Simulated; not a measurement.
`[CH3][GaH][N]=C=O` and `O=C=[N][GeH3]` differ in one atom or group.

PBE0-D4/def2-TZVP geometries, multiplicity 1. Each molecule was computed in one conformer, which needn't be the lowest.

Scalar relativity is left out up to krypton.

| property | `[CH3][GaH][N]=C=O` |
| --- | --- |
| HOMO–LUMO gap (ωB97M-V/def2-TZVPP) / eV | 10.25 |
| size of the dipole moment (PBE/def2-TZVPP) / D | 3.46 |
| HOMO–LUMO gap (PBE0/def2-TZVPP) / eV | 6.36 |
| LUMO energy (PBE/def2-TZVPP) / eV | -2.30 |
| size of the dipole moment (B3LYP/def2-TZVPP) / D | 3.64 |
| LUMO energy (B3LYP/def2-TZVPP) / eV | -1.81 |

(1) Give the same properties after the change, and the shifts. (Estimate.)

Answers

(1) Computed: 
| property | `O=C=[N][GeH3]` | shift |
| --- | --- | --- |
| HOMO–LUMO gap (ωB97M-V/def2-TZVPP) / eV | 12.43 | 2.18 |
| size of the dipole moment (PBE/def2-TZVPP) / D | 2.75 | -0.71 |
| HOMO–LUMO gap (PBE0/def2-TZVPP) / eV | 8.42 | 2.06 |
| LUMO energy (PBE/def2-TZVPP) / eV | -0.89 | 1.41 |
| size of the dipole moment (B3LYP/def2-TZVPP) / D | 2.90 | -0.74 |
| LUMO energy (B3LYP/def2-TZVPP) / eV | -0.25 | 1.56 |

With PBE0 the HOMO falls by 0.53 eV and the LUMO rises by 1.53 eV, so the gap widens by about 2.06 eV. PBE moves the HOMO by -0.48 eV and ωB97M-V by -0.57 eV. Dipoles are sizes alone; their direction can turn.

B3LYP here is the variant with VWN-RPA as its local correlation; programs differ in this.

Positive LUMOs are unbound, so they and the gaps depend on the basis.

Wall-clock times of runs on species here (7 to 9 atoms): PBE0-D4/def2-TZVPP single point (2 runs), 1.9 to 2.9 s each; B97M-V/def2-TZVPP single point (2 runs), 5 to 8.5 s each; wB97M-V/def2-TZVPP single point (2 runs), 7 to 11 s each; PBE0-D4/def2-TZVP relaxation (2 runs), 20 to 21 s each; PBE0-D4/def2-TZVP vibrational analysis (2 runs), 85 s to 2.2 min each. They ran on 2 to 4 threads of AMD EPYC 7R13 (where recorded). Some hosts were shared with other jobs. The program was a development build.
